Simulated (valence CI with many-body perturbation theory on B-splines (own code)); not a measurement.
**E1 transitions of Cf³²⁺**

Method: relativistic CI+MBPT: six valence electrons over a frozen Dirac-Fock core [Kr] 4d10 4f14, a basis of 9 s, 9 p, 8 d, 6 f, 3 g, 1 h functions for each j, with the one-electron correlation potential Σ1 (screened to all orders), the two-electron term Σ2, the three-electron term Σ3, Breit, model QED; selected single and double excitations, second order for the rest, scaled by the run's own slope (own B-spline code, finite nucleus).

No measured spectrum was set against this ion. As an estimate, large intervals hold to a few tenths of a per cent, small ones and those within an open d or f shell to about a per cent. Among the levels kept, up to 320 cm⁻¹ of a level comes from second order outside the variational space, and about a tenth of that is noise between levels of different J, which matters for small intervals. The list stops below the first excitations out of the core.

Lines 1 to 29 of 29 in falling wavelength, among levels below 1738400 cm⁻¹, chosen from the strongest by gf and those to the six lowest levels. Wavelengths and rates use the calculated energies. Electric multipoles are in the length gauge, E1 and E2 with the static RPA response of the core. Weak lines are less certain than strong ones. Lines between different terms over intervals too small for the method are left out, as are lines whose strength nearly cancels. The highest levels of a list are the least certain.

Levels are named by their leading jj configuration (3d3/2^4 stands for four electrons in 3d with j = 3/2), which in mixed levels can hold well under half, so a name can repeat and another be missing.

```
λ vac (Å)                           Upper                           Lower   A (s⁻¹)  S (a.u.)
    819.7  (5s^2 5p1/2^2 5p3/2 5d3/2) J=2        (5s^2 5p1/2 5p3/2^3) J=2  1.50e+05  2.04e-04
    712.4  (5s^2 5p1/2^2 5p3/2 5d3/2) J=1        (5s^2 5p1/2 5p3/2^3) J=2  1.78e+06  9.55e-04
    697.4  (5s^2 5p1/2^2 5p3/2 5d3/2) J=3        (5s^2 5p1/2 5p3/2^3) J=2  9.00e+04  1.05e-04
    685.0  (5s^2 5p1/2^2 5p3/2 5d3/2) J=2        (5s^2 5p1/2 5p3/2^3) J=1  1.24e+05  9.80e-05
    673.4              (5s^2 5p3/2^4) J=0        (5s 5p1/2^2 5p3/2^3) J=1  3.65e+06  5.49e-04
    622.2  (5s^2 5p1/2^2 5p3/2 5d3/2) J=0        (5s^2 5p1/2 5p3/2^3) J=1  7.62e+05  9.05e-05
    608.4  (5s^2 5p1/2^2 5p3/2 5d3/2) J=1        (5s^2 5p1/2 5p3/2^3) J=1  1.38e+05  4.59e-05
    335.3  (5s^2 5p1/2^2 5p3/2 5d5/2) J=2        (5s^2 5p1/2 5p3/2^3) J=2  1.66e+07  1.54e-03
    310.4  (5s^2 5p1/2^2 5p3/2 5d5/2) J=2        (5s^2 5p1/2 5p3/2^3) J=1  1.55e+07  1.14e-03
    280.0  (5s^2 5p1/2^2 5p3/2 5d5/2) J=3        (5s^2 5p1/2 5p3/2^3) J=2  1.08e+05  8.17e-06
    265.6  (5s^2 5p1/2^2 5p3/2 5d5/2) J=1        (5s^2 5p1/2 5p3/2^3) J=2  2.33e+07  6.47e-04
    249.7  (5s^2 5p1/2^2 5p3/2 5d5/2) J=1        (5s^2 5p1/2 5p3/2^3) J=1  8.15e+05  1.88e-05
    209.2              (5s^2 5p3/2^4) J=0  (5s^2 5p1/2^2 5p3/2 5d5/2) J=1  1.71e+06  7.73e-06
    156.4        (5s 5p1/2^2 5p3/2^3) J=2        (5s^2 5p1/2 5p3/2^3) J=2  1.00e+10  9.46e-02
    150.7        (5s 5p1/2^2 5p3/2^3) J=2        (5s^2 5p1/2 5p3/2^3) J=1  1.25e+10  1.06e-01
    141.6        (5s 5p1/2^2 5p3/2^3) J=1        (5s^2 5p1/2 5p3/2^3) J=2  3.15e+10  1.33e-01
    140.0              (5s^2 5p3/2^4) J=0  (5s^2 5p1/2^2 5p3/2 5d3/2) J=1  4.22e+06  5.73e-06
    137.0        (5s 5p1/2^2 5p3/2^3) J=1        (5s^2 5p1/2 5p3/2^3) J=1  6.63e+09  2.52e-02
    105.3  (5s^2 5p1/2^2 5p3/2 5d3/2) J=1      (5s^2 5p1/2^2 5p3/2^2) J=0  8.87e+09  1.53e-02
    102.0  (5s^2 5p1/2^2 5p3/2 5d3/2) J=2      (5s^2 5p1/2^2 5p3/2^2) J=2  1.56e+10  4.09e-02
    100.1  (5s^2 5p1/2^2 5p3/2 5d3/2) J=1      (5s^2 5p1/2^2 5p3/2^2) J=2  2.94e+10  4.37e-02
    99.80  (5s^2 5p1/2^2 5p3/2 5d3/2) J=3      (5s^2 5p1/2^2 5p3/2^2) J=2  1.14e+09  3.90e-03
    86.44  (5s^2 5p1/2^2 5p3/2 5d5/2) J=2      (5s^2 5p1/2^2 5p3/2^2) J=2  1.75e+11  2.79e-01
    84.33  (5s^2 5p1/2^2 5p3/2 5d5/2) J=1      (5s^2 5p1/2^2 5p3/2^2) J=0  3.28e+11  2.91e-01
    82.25  (5s^2 5p1/2^2 5p3/2 5d5/2) J=3      (5s^2 5p1/2^2 5p3/2^2) J=2  6.42e+11  1.23e+00
    80.96  (5s^2 5p1/2^2 5p3/2 5d5/2) J=1      (5s^2 5p1/2^2 5p3/2^2) J=2  5.42e+10  4.26e-02
    66.75        (5s 5p1/2^2 5p3/2^3) J=2      (5s^2 5p1/2^2 5p3/2^2) J=2  5.12e+11  3.75e-01
    66.00        (5s 5p1/2^2 5p3/2^3) J=1      (5s^2 5p1/2^2 5p3/2^2) J=0  3.31e+11  1.41e-01
    63.91        (5s 5p1/2^2 5p3/2^3) J=1      (5s^2 5p1/2^2 5p3/2^2) J=2  6.13e+11  2.37e-01
```

The calculation behind this took 7 min of wall time on one thread of Intel Xeon at 2.3 GHz. The host was shared with other jobs.
